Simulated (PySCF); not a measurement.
Level of theory: delta-SCF UKS SCAN, pcX-2 on the ionised atom, pcseg-1 elsewhere, spin-free X2C (PySCF 2.14.0). Geometries: PBE0-D3(BJ)/def2-SVP; isolated species, one conformer each. Kα1 is taken as the energy difference of the 1s-hole and 2p3/2-hole states at the ground state's geometry. The 2p values add to the ΔSCF energy of one spin-free hole a correction within the shell (spin–orbit coupling, ligand field).

| site | Si 2p3/2 (eV) |
| --- | --- |
| silicon in `C#C[SiH2]O/C=C/CC=C` | 107.76 |
| silicon in `C#C[C@@H]1C[Si@@H]1/C=C/OC` | 106.24 |
| silicon in `C1C=C[C@@H](C#C)[Si@@H]1OC` | 106.89 |

Task: What are the Si 1s binding energies, and the Kα1 emission energies that follow?

Result: 
| site | bonded to | 1s (eV) | 2p3/2 (eV) | Kα1 = 1s − 2p3/2 (eV) |
| --- | --- | --- | --- | --- |
| silicon in `C#C[C@@H]1C[Si@@H]1/C=C/OC` | 3 C and H | 1845.99 | 106.24 | 1739.75 |
| silicon in `C1C=C[C@@H](C#C)[Si@@H]1OC` | O, 2 C and H | 1846.76 | 106.89 | 1739.87 |
| silicon in `C#C[SiH2]O/C=C/CC=C` | O, C and 2 H | 1847.73 | 107.76 | 1739.97 |

Ranges: 1s 1.74 eV, 2p3/2 1.52 eV, Kα1 0.22 eV. A straight-line fit of 1s on 2p3/2 has slope 1.15.

Run times: 3 timed runs behind this (inputs of 19 atoms) took 6.5 to 11 min of wall time each, on one thread of various Arm Neoverse and Intel Xeon processors. The hosts were shared with other jobs, which can slow a run.
